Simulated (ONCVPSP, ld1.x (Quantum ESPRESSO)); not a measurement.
Hardness and transferability of assorted potentials

Generated with ld1.x 7.5 (TM, RRKJ, ultrasoft, PAW), atompaw 4.2 or ONCVPSP 4.0.1. The cutoff is in Ry: for ld1.x and atompaw files where the sum of valence levels is converged to 10 mRy in a Bessel basis, for ONCV files where the hardest occupied wave has 1 mHa per electron of residual kinetic energy. The error is the largest all-electron minus pseudo excitation energy over each file’s own test configurations (ionisations up to +4, promotions, holes and added fractions of an electron), all of which were solved. The labels leave out finer settings (local radius, basis sizes, second energies), which also bear on the numbers. Spin-polarised tests are not counted. The rows are a selection from randomly drawn settings: files with unsolved tests, undetermined cutoffs or missed reference levels are left out.

A true bound ghost makes a file unfit for plane-wave use even where its test errors are small: the radial tests pick states by their node count and pass the ghost by.

```tsv
element	potential	cutoff (Ry)	largest error (meV)	bound ghosts
Cl	ONCV, PBE, scalar-relativistic, rc 1.30/1.55/1.15 (spd), local smoothed, core correction yes, reference 3s2 3p4.75, qcut 5.2/4.5/9.1, projectors 2/1/1	35	+113	none
Ir	ONCV, LDA (Perdew-Wang 92), scalar-relativistic, rc 1.80/1.80/1.75 (spd), local d, core correction yes, reference 5s2 5p6 5d7 6s1.5 6p0.5, qcut 6/9.6/7.7, projectors 2/3/0	43	-18	none
Au	ONCV, LDA (Perdew-Wang 92), scalar-relativistic, rc 1.55/1.35/1.90 (spd), local smoothed, core correction yes, reference 5s2 5p6 5d9.5, qcut 8.9/12.3/8.7, projectors 2/3/2	88	-72	none
Bi	ONCV, PBE, fully relativistic, rc 1.95/2.40/1.10 (spd), local smoothed, core correction no, reference 5d10 6s2 6p3, qcut 3/2.9/7.6, projectors 3/3/1	54	+8.6	s, p1/2
Fr	TM semilocal, PBE, scalar-relativistic, rc 4.20/3.90/4.20/4.00 (spdf), local d, core correction yes, reference 6d1 7s0 7p0	6	-6.3	none
Pu	ONCV, PBE, scalar-relativistic, rc 2.40/2.60/4.00/1.20 (spdf), local smoothed, core correction yes, reference 5f5 6s2 6p6 6d1 7s2, qcut 6.5/5.4/3.6/10.4, projectors 2/3/2/2	117	-110	s, p, d
Cf	ONCV, PBE, scalar-relativistic, rc 2.35/2.35/2.50/1.10 (spdf), local smoothed, core correction yes, reference 5f10 6s2 6p6 7s1.5 7p0.5, qcut 6/7.4/4.6/8.8, projectors 2/2/1/1	329	-12	s, p, d
```

Q: Fill in the row for U: ONCV, PBE, scalar-relativistic, rc 2.30/1.85/3.75/1.45 (spdf), local smoothed, core correction yes, reference 5f2 6s2 6p6 6d2 7s2, qcut 6.3/4.4/3.7/11.5, projectors 2/2/1/2.

A: cutoff 103 Ry, largest error -183 meV, bound ghosts: s.

Cost: 8 timed runs behind this took 1.9 to 11 s of wall time each (median 4.4 s), on one thread (processor not recorded).
